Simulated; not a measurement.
Ionisation ladder of protactinium, from Pa66+ to Pa87+. Each ion is in the ground configuration listed by NIST, and IE = E(next ion) - E(this ion). All-electron calculation, scalar-relativistic Kohn-Sham, PBE, spin-polarised, spherical densities, finite nucleus; open shells are filled with parallel spins first (spin-orbit coupling, left out, can overturn this in heavy ions); Fermi nuclear charge, rms radius 5.6995 fm. Program: a radial shooting solver on a logarithmic mesh with Libxc functionals.

species  configuration  IE, Delta-SCF (eV)  -e(HOMO) (eV)     HOMO  <r> HOMO (bohr)  IE, NIST (eV)    kind  error (eV)
Pa66+         [Ar] 3d7              7761.0         7681.5  3d down            0.133           7690  theory       +71.0
Pa67+         [Ar] 3d6              7929.8         7850.1  3d down            0.132           7870  theory       +59.8
Pa68+         [Ar] 3d5              8147.7         8065.2    3d up            0.131           8040  theory      +107.7
Pa69+         [Ar] 3d4              8322.6         8239.6    3d up            0.131           8410  theory       -87.4
Pa70+         [Ar] 3d3              8498.3         8415.0    3d up            0.130           8590  theory       -91.7
Pa71+         [Ar] 3d2              8674.7         8591.0    3d up            0.129           8780  theory      -105.3
Pa72+         [Ar] 3d1              8851.4         8767.6    3d up            0.128           8960  theory      -108.6
Pa73+             [Ar]              9730.0         9658.5       3p            0.143           9460  theory      +270.0
Pa74+     [Ne] 3s2 3p5              9886.0         9815.0  3p down            0.143           9620  theory      +266.0
Pa75+     [Ne] 3s2 3p4             10039.3         9969.6  3p down            0.142           9790  theory      +249.3
Pa76+     [Ne] 3s2 3p3             10241.9        10168.0    3p up            0.142           9950  theory      +291.9
Pa77+     [Ne] 3s2 3p2             10400.9        10327.4    3p up            0.141          11100  theory      -699.1
Pa78+     [Ne] 3s2 3p1             10557.0        10484.9    3p up            0.140          11290  theory      -733.0
Pa79+         [Ne] 3s2             11704.1        11634.0       3s            0.139          11660  theory       +44.1
Pa80+         [Ne] 3s1             11880.0        11808.9    3s up            0.139          11840  theory       +40.0
Pa81+             [Ne]               25650          25451       2p           0.0531          24660  theory      +989.7
Pa82+     [He] 2s2 2p5               26074          25877  2p down           0.0529          25080  theory      +994.0
Pa83+     [He] 2s2 2p4               26491          26297  2p down           0.0526          25540  theory      +950.6
Pa84+     [He] 2s2 2p3               27051          26845    2p up           0.0523          25970  theory     +1081.3
Pa85+     [He] 2s2 2p2               27486          27281    2p up           0.0520          30230  theory     -2744.0
Pa86+     [He] 2s2 2p1               27913          27712    2p up           0.0518          30800  theory     -2887.1
Pa87+         [He] 2s2               31620          31452       2s           0.0563          31520  theory       +99.7

Reference values: NIST Atomic Spectra Database (exp. = measured, semi-emp. = semi-empirical, theory = theoretical value adopted there). The ionisation energy per charge of the ion left behind rises most, in proportion, at Pa81+ ([Ne]), from 146.67 to 312.80 eV. Open shells are spherical and high-spin; term and fine-structure splittings are not resolved. Spin-orbit splitting is averaged out at the scalar-relativistic level.

Cost: 23 timed runs behind this needed 0.05 to 0.15 s of wall time each (median 0.11 s), on one thread (processor not recorded).
